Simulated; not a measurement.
Reaction (substitution at a C–O bond): `CBOC=[Se]` + H–F → `FC=[Se]` + `CBO`

Gas-phase electronic energies from the program, PBE0-D4/def2-TZVP geometries. CCSD(T)/CBS is the MP2 limit (def2-TZVPP, def2-QZVPP) plus CCSD(T) − MP2 in def2-TZVPP, frozen cores. This one scheme is used for every species. Functionals use def2-TZVPP. B3LYP here is the variant with VWN-RPA as its local correlation; programs differ in this. For Se outer-core shells are correlated without core-valence functions, which leaves a few kJ/mol of doubt a bond. Scalar relativity is left out up to krypton. Each species was taken in one conformer, which may not be the lowest.

```csv
level,ΔE (kJ/mol),difference from CCSD(T)/CBS
PBE-D4,1.2,-10.5
r2SCAN-D4,0.9,-10.8
PBE0-D4,6.3,-5.4
B3LYP-D4,5.2,-6.5
ωB97X-V,0.6,-11.1
ωB97M-V,0.6,-11.1
B2PLYP,0.5,-11.2
PBE,-6.1,-17.8
r2SCAN,-1.1,-12.8
PBE0,-0.2,-11.9
B3LYP,-6.5,-18.2
HF/def2-TZVPP,0.5,-11.2
MP2/def2-TZVPP,12.9,1.2
SCS-MP2/def2-TZVPP,6.3,-5.4
CCSD/def2-TZVPP,5.7,-6.0
CCSD(T)/def2-TZVPP,7.3,-4.4
HF/def2-QZVPP,0.6,-11.1
MP2/def2-QZVPP,15.4,3.7
SCS-MP2/def2-QZVPP,8.9,-2.8
HF/CBS(def2),0.6,-11.1
MP2/CBS(def2),17.3,5.6
CCSD/CBS(def2),10.2,-1.5
CCSD(T)/CBS,11.7,0
```

Largest T1 diagnostic among the species: 0.017.

The D4 term adds +11.6 kJ/mol with B3LYP and +6.5 kJ/mol with PBE0; it sums over pairs of atoms, weighted by their polarisabilities, and B3LYP, whose exchange is more repulsive, gets the larger term. From PBE to PBE0 (25 % exact exchange), in def2-TZVPP and without D4, ΔE moves by +5.9 kJ/mol. In def2-TZVPP, CCSD(T) changes the Hartree–Fock value by +6.7 kJ/mol (the triples alone add +1.6 kJ/mol) and MP2 changes it by +12.3 kJ/mol.

CCSD(T)/CBS has its own doubt, a few kJ/mol and more with outer-core shells, so smaller differences from it don't rank the levels.

Wall times of runs on species here (2 to 10 atoms): CCSD(T)/def2-QZVPP single point, 0.75 s on 2 threads; r2SCAN-D4/def2-TZVPP single point (4 runs), 0.5 to 4.6 s each on 2 to 4 threads; wB97M-V/def2-TZVPP single point (4 runs), 0.55 to 11 s each on 2 to 4 threads; PBE0-D4/def2-TZVP vibrational analysis (3 runs), 1.2 to 39 s each on 2 threads. They ran on Arm Neoverse V1 or Intel Xeon Platinum 8175M (where recorded). Some hosts were shared, so the times are rough. The program was a development build.
